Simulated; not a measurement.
Values are calculated unless marked as measured or tabulated.
All-electron atom: No in [Rn] 5f14 7s2 (the NIST ground configuration). Level of theory: non-relativistic Kohn-Sham, r2SCAN, spin-polarised, spherical densities, point nucleus; meta-GGA in the generalised Kohn-Sham scheme; relativity is left out, which matters for an element this heavy (a radial shooting solver on a logarithmic mesh with Libxc functionals).

Normalised radial functions P(r) = r R(r), r in bohr:

r,5f,7s
0.002979,0.0000,0.0214
0.004135,0.0000,0.0260
0.00574,0.0000,0.0297
0.007969,0.0001,0.0306
0.01106,0.0003,0.0259
0.01536,0.0011,0.0127
0.02132,0.0035,-0.0098
0.02959,0.0107,-0.0358
0.04108,0.0304,-0.0494
0.05703,0.0787,-0.0293
0.07917,0.1799,0.0260
0.1099,0.3480,0.0685
0.1526,0.5356,0.0275
0.2118,0.5866,-0.0721
0.294,0.3052,-0.0739
0.4081,-0.3097,0.0689
0.562,-0.9061,0.1297
0.7802,-1.1103,-0.0377
1.083,-0.8893,-0.2136
1.503,-0.5311,-0.1398
2.087,-0.2458,0.1423
2.897,-0.0860,0.4190
4.022,-0.0219,0.5287
5.583,-0.0039,0.4126
7.751,-0.0004,0.1962
10.76,0.0000,0.0512
14.94,0.0000,0.0066

5f: eigenvalue -16.272 eV, 1 radial node at r = 0.351 bohr, <r> = 0.969 bohr, 90 % of the charge inside 1.53 bohr. 7s: eigenvalue -3.443 eV, 6 radial nodes at r = 0.0187, 0.0689, 0.167, 0.354, 0.739, 1.79 bohr, <r> = 4.63 bohr, 90 % of the charge inside 6.78 bohr.

The calculation behind this took 0.51 s on one thread (processor not recorded).
